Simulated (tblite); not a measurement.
Compound: C6H9OSi (doublet state).
Cartesian coordinates in Å at the GFN2-xTB level; atoms count from 1:
```
atom  x, y, z in Å
C1    -2.520    0.549   -0.014
C2    -1.773   -0.630    0.609
C3    -0.311   -0.545    0.325
C4     0.394   -1.214   -0.635
O5     1.693   -0.859   -0.621
C6     1.849    0.070    0.364
Si7    3.550    0.669    0.705
C8     0.632    0.284    0.975
H9    -2.144    1.489    0.384
H10   -3.584    0.482    0.200
H11   -2.381    0.555   -1.093
H12   -1.931   -0.627    1.690
H13   -2.166   -1.567    0.208
H14    0.093   -1.947   -1.357
H15    3.632    1.905    1.461
H16    4.519    0.442   -0.348
H17    0.443    0.957    1.787
```

All values are computed: GFN2-xTB (tblite) harmonic vibrations without scaling, gas phase. Errors from tens to a few hundred cm⁻¹ against measured bands are possible. Modes of hydrogen on silicon can be 10 to 20 % off. One conformer, not necessarily the lowest. Open shells enter through the occupations alone, without spin polarisation, and single modes of such species can be off by tens of per cent.

Harmonic wavenumbers (cm⁻¹): 37.7, 100.0, 142.2, 169.5, 195.3, 211.8, 329.5, 346.7, 390.4, 465.9, 501.3, 590.8, 628.0, 680.1, 726.6, 733.3, 799.7, 819.3, 923.8, 966.9, 1039.7, 1062.2, 1083.1, 1092.1, 1116.6, 1199.8, 1219.7, 1244.0, 1322.3, 1380.9, 1408.4, 1444.6, 1480.1, 1499.1, 1505.5, 1587.7, 2364.6, 2391.8, 2970.3, 2984.0, 3031.2, 3033.6, 3038.9, 3162.4, 3172.2.

A = 4741, B = 884.1, C = 790.4 MHz; mass 125.042 u (most abundant isotopes); point group C1, symmetry number 1; spin multiplicity 2.

Q: What is the zero-point energy?

A: Half the sum of the wavenumbers: 28297 cm⁻¹ = 80.90 kcal/mol.

Q: Entropy at 500 K, 1 bar (ideal gas, RRHO, classical rotation)?

A: Translation 42.98, rotation 30.50, vibration 44.67, spin (R ln 2) 1.38: S = 119.5 cal/(mol K).

Q: And Cp and H(500 K) − H(0)?

A: Cp = 52.47 cal/(mol K), of which vibrations give 44.52 (their classical limit is 45 R = 89.4); H(500 K) − H(0) = 15.54 kcal/mol without the zero-point energy, 11.57 from vibrations.

Q: How do the functions run with temperature in this model?

A: 
| T (K) | S (cal/(mol K)) | Cp (cal/(mol K)) | H − H(0) (kcal/mol) | G − H(0) (kcal/mol) | ln q(vib) |
| --- | --- | --- | --- | --- | --- |
| 100 | 69.4 | 17.5 | 1.23 | -5.71 | 1.50 |
| 200 | 84.4 | 26.8 | 3.45 | -13.43 | 3.79 |
| 300 | 97.0 | 36.2 | 6.59 | -22.51 | 6.14 |
| 800 | 147.9 | 68.0 | 33.83 | -84.49 | 17.59 |
| 1000 | 163.8 | 74.6 | 48.13 | -115.69 | 21.78 |

q(vib) and H(0) count from the zero-point level.

Q: What must be added to the electronic energy to get the Gibbs energy at 500 K and 1 bar?

A: ZPE + [H(500 K) − H(0)] − T·S = 80.90 + 15.54 − 59.77 = 36.67 kcal/mol.

Hindered rotation and anharmonicity are outside this model. Other conformers, if any are populated, would add a mixing term that is left out. The structure is chiral; the term R ln 2 for an equal mix with its mirror image is left out.

The GFN2-xTB harmonic vibrations run behind this (17 atoms in its input) took 0.95 s (wall time) on one thread of Arm Neoverse N1. The host was shared with other jobs, which can slow a run.
